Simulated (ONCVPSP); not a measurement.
germanium: ONCV pseudisation with PBE, scalar-relativistic reference atom.

```
Element                 : Ge
Generator               : ONCVPSP 4.0.1
Type                    : optimised norm-conserving Vanderbilt (ONCV)
Functional              : PBE
Relativity              : scalar-relativistic
Frozen core             : [Ar]
Valence charge          : 14
Reference configuration : 3d10 4s2 4p2
Partial waves           : 4s: rc 1.30 bohr, ncon 5, nbas 8, qcut 4.7 1/bohr, 1 projector; 4p: rc 1.65 bohr, ncon 5, nbas 9, qcut 5.2 1/bohr, 3 projectors, debl 1.3 Ha; 3d: rc 1.05 bohr, ncon 4, nbas 9, qcut 14.1 1/bohr, 1 projector
Local potential         : polynomial inside 0.75 bohr (lpopt 5, dvloc0 0 Ha)
Core correction         : none
```

All-electron outer shells of the reference configuration (PBE, scalar-relativistic, ld1.x):

```json
{"shell": "3s", "level (eV)": "-168.49", "outermost node (bohr)": "0.26", "outermost maximum (bohr)": "0.54"}
{"shell": "3p", "level (eV)": "-115.62", "outermost node (bohr)": "0.23", "outermost maximum (bohr)": "0.54"}
{"shell": "3d", "level (eV)": "-29.31", "outermost node (bohr)": "–", "outermost maximum (bohr)": "0.50"}
{"shell": "4s", "level (eV)": "-11.73", "outermost node (bohr)": "0.77", "outermost maximum (bohr)": "1.75"}
{"shell": "4p", "level (eV)": "-3.90", "outermost node (bohr)": "0.82", "outermost maximum (bohr)": "2.22"}
```

Question: Is a potential produced?

Answer: No. ONCVPSP 4.0.1 stopped with "optimize: ERROR ps0norm > uunorm, code will stop": the continuity conditions at rc already need more norm inside rc than the all-electron wave has, so norm conservation cannot be met. It happened in the s channel.

Time and hardware: the ONCVPSP run behind this lasted 0.21 s of wall time on one thread (processor not recorded).
